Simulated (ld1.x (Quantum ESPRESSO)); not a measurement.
PBE RRKJ dataset for plutonium, scalar-relativistic all-electron reference.

```
Element                 : Pu
Generator               : ld1.x (Quantum ESPRESSO) 7.5
Type                    : norm-conserving RRKJ (Kleinman–Bylander form)
Functional              : PBE
Relativity              : scalar-relativistic
Frozen core             : [Xe] 4f14 5d10 6s2
Valence charge          : 14
Reference configuration : 5f6 6p6 6d0.5 7s1.5 7p0
Partial waves           : 7s (bound): rc 3.50 bohr; 6p (bound): rc 1.75 bohr; 6d (bound): rc 4.10 bohr; 5f (bound): rc 1.20 bohr
Local potential         : all-electron potential smoothed inside 1.95 bohr (lloc = -1)
Core correction         : none
```

All-electron outer shells of the reference configuration (PBE, scalar-relativistic, ld1.x):

| shell | level (eV) | outermost node (bohr) | outermost maximum (bohr) |
| --- | --- | --- | --- |
| 5d | -105.73 | 0.41 | 0.76 |
| 6s | -48.73 | 0.75 | 1.29 |
| 6p | -22.12 | 0.85 | 1.56 |
| 7s | -3.76 | 1.69 | 3.51 |
| 5f | -1.72 | 0.42 | 0.99 |
| 6d | -1.19 | 1.03 | 2.51 |
| 7p | -0.95 | 2.19 | 5.31 |

Task: Is a potential produced?

Result: No. ld1.x (Quantum ESPRESSO) 7.5 stopped with "compute_chi: n is too large": the Bessel-function wave could not be built (negative determinant in compute_phi), and the routine for χ then failed on it.

Cost: the calculation behind this lasted 0.27 s of wall time on one thread (processor not recorded).
